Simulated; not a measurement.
Results of a calculation; reference values are marked as such.
Mn+, configuration [Ar] 3d4.5 4s1 5s0.5 (fractional occupations, a model configuration).

Level of theory: non-relativistic Kohn-Sham, TPSS, spin-polarised, spherical densities, point nucleus; open shells are filled with parallel spins first; meta-GGA in the generalised Kohn-Sham scheme (a radial shooting solver on a logarithmic mesh with Libxc functionals).

Energy parts (eV):
part                      energy
total                 -31306.438
kinetic                31282.315
electron-nucleus      -74073.136
Hartree                12890.809
exchange-correlation   -1406.426

Orbitals (lengths in bohr, moments of r in powers of bohr; r(max) is where P^2 peaks):
[
 {"orbital": "1s up", "occ.": "1", "eigenvalue (eV)": "-6400.682", "r(max)": "0.04053"},
 {"orbital": "1s down", "occ.": "1", "eigenvalue (eV)": "-6400.643", "r(max)": "0.04053"},
 {"orbital": "2s up", "occ.": "1", "eigenvalue (eV)": "-749.7334", "r(max)": "0.2349"},
 {"orbital": "2s down", "occ.": "1", "eigenvalue (eV)": "-747.7507", "r(max)": "0.2347"},
 {"orbital": "2p up", "occ.": "3", "eigenvalue (eV)": "-643.1444", "r(max)": "0.1894"},
 {"orbital": "2p down", "occ.": "3", "eigenvalue (eV)": "-641.5538", "r(max)": "0.1892"},
 {"orbital": "3s up", "occ.": "1", "eigenvalue (eV)": "-100.5697", "r(max)": "0.7414"},
 {"orbital": "3s down", "occ.": "1", "eigenvalue (eV)": "-95.3441", "r(max)": "0.7407"},
 {"orbital": "3p up", "occ.": "3", "eigenvalue (eV)": "-70.0461", "r(max)": "0.7525"},
 {"orbital": "3p down", "occ.": "3", "eigenvalue (eV)": "-64.7920", "r(max)": "0.7520"},
 {"orbital": "3d up", "occ.": "4.5", "eigenvalue (eV)": "-21.6026", "r(max)": "0.7467"},
 {"orbital": "3d down", "occ.": "0", "eigenvalue (eV)": "-16.5694", "r(max)": "0.7508"},
 {"orbital": "4s up", "occ.": "1", "eigenvalue (eV)": "-14.8325", "r(max)": "2.266"},
 {"orbital": "4p up", "occ.": "0", "eigenvalue (eV)": "-9.4253", "r(max)": "2.672"},
 {"orbital": "4d up", "occ.": "0", "eigenvalue (eV)": "-3.8189", "r(max)": "5.676"},
 {"orbital": "5s up", "occ.": "0.5", "eigenvalue (eV)": "-4.7570", "r(max)": "6.293"}
]

The highest occupied level is 5s up at -4.757 eV. The configuration is held as typed, so some empty levels lie below it. Spin moment in Bohr magnetons: 6. The electron density at the nucleus is 1.057e+04 e/bohr^3. Summed over all electrons, <r^2> = 47.20 bohr^2, which gives a Langevin (diamagnetic) susceptibility term of -37.4 x 10^-6 cm^3/mol. Virial ratio -V/T = 2.00077.

Time and hardware: the calculation behind this took 0.34 s on one thread of Arm Neoverse N1. The host was shared with other jobs.
